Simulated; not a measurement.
The promethium ion Pm29+, 32 electrons, occupied as [Ar] 3d10 4s2 4d2 (not the ground configuration).

Calculated with a radial shooting solver on a logarithmic mesh with Libxc functionals: scalar-relativistic Kohn-Sham, LDA (Slater exchange, Perdew-Wang correlation), spin-polarised, spherical densities, finite nucleus; open shells are filled with parallel spins first (spin-orbit coupling, left out, can overturn this in heavy ions); Fermi nuclear charge, rms radius 4.962 fm.

Energy parts (hartree):
total: -9571.6549
kinetic: 10232.1862
electron-nucleus: -22001.0325
Hartree: 2381.2449
exchange-correlation: -184.0535

Orbitals (lengths in bohr, moments of r in powers of bohr):
\begin{tabular}{lrrrr}
orbital & occ. & eigenvalue (hartree) & <r^4> & <r> \\ \hline
1s up & 1 & -1691.241 & 1.420e-06 & 0.02320 \\
1s down & 1 & -1691.239 & 1.420e-06 & 0.02320 \\
2s up & 1 & -306.3881 & 0.0002284 & 0.09889 \\
2s down & 1 & -306.3264 & 0.0002283 & 0.09888 \\
2p up & 3 & -277.9160 & 0.0001681 & 0.08697 \\
2p down & 3 & -277.8655 & 0.0001681 & 0.08696 \\
3s up & 1 & -94.29635 & 0.008567 & 0.2575 \\
3s down & 1 & -94.24677 & 0.008538 & 0.2574 \\
3p up & 3 & -85.33404 & 0.008779 & 0.2548 \\
3p down & 3 & -85.28151 & 0.008743 & 0.2546 \\
3d up & 5 & -73.25281 & 0.006823 & 0.2309 \\
3d down & 5 & -73.19003 & 0.006792 & 0.2308 \\
4s up & 1 & -42.92034 & 0.1367 & 0.5291 \\
4s down & 1 & -42.66140 & 0.1368 & 0.5289 \\
4p up & 0 & -39.58932 & 0.1541 & 0.5417 \\
4p down & 0 & -39.33141 & 0.1544 & 0.5417 \\
4d up & 2 & -35.04278 & 0.1663 & 0.5444 \\
4d down & 0 & -34.78893 & 0.1668 & 0.5444 \\
4f up & 0 & -30.38789 & 0.1419 & 0.5194 \\
4f down & 0 & -30.16551 & 0.1417 & 0.5184 \\
5s up & 0 & -24.45672 & 1.114 & 0.9036 \\
5s down & 0 & -24.32675 & 1.130 & 0.9070 \\
5d up & 0 & -20.82234 & 1.473 & 0.9569 \\
5d down & 0 & -20.71177 & 1.499 & 0.9613 \\
\end{tabular}

The highest occupied level is 4d up at -953.56 eV. The configuration is held as typed, so some empty levels lie below it. The electron density at the nucleus is 5.127e+05 e/bohr^3 (large components only).

The run behind this took 0.18 s (wall time) on one thread (processor not recorded).
